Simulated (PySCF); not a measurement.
PBE on Po⁻ (polonium, charge -1), [Xe] 4f14 5d10 6s2 6p5, 2P determinant. Computed with PySCF 2.14 in aug-cc-pVDZ-PP with ECP60MDF (5s4p3d, 32 functions), with scalar relativity through the core potential.

```
cycle= 1 E= -237.876428737182  delta_E= -0.00827  |g|= 0.00903  |ddm|= 0.415
cycle= 2 E= -237.876359734486  delta_E= 6.9e-05  |g|= 0.0131  |ddm|= 0.0697
cycle= 3 E= -237.876509836301  delta_E= -0.00015  |g|= 0.000204  |ddm|= 0.0403
cycle= 4 E= -237.876509966204  delta_E= -1.3e-07  |g|= 6.58e-05  |ddm|= 0.00163
cycle= 5 E= -237.876509975131  delta_E= -8.93e-09  |g|= 1.7e-05  |ddm|= 0.000509
cycle= 6 E= -237.876509975554  delta_E= -4.23e-10  |g|= 1.19e-06  |ddm|= 7.36e-05
converged SCF energy = -237.876509975554  <S^2> = 0.75172862  2S+1 = 2.0017279
```

Highest occupied orbital energy: 0.762 eV; ⟨L²⟩ = 2.02; populations by l: s 4.00, p 11.00, d 10.00.

(1) Can this result be used?

Answers

(1) With care. The run converged. Energies and moments cover only the electrons outside the core potential. Spin-orbit coupling, absent here, splits the open shell strongly. At PBE the highest occupied level has a positive energy, so only the finite basis holds that electron; in a semilocal or global hybrid functional this comes from self-interaction and does not mean that the real anion is unbound.
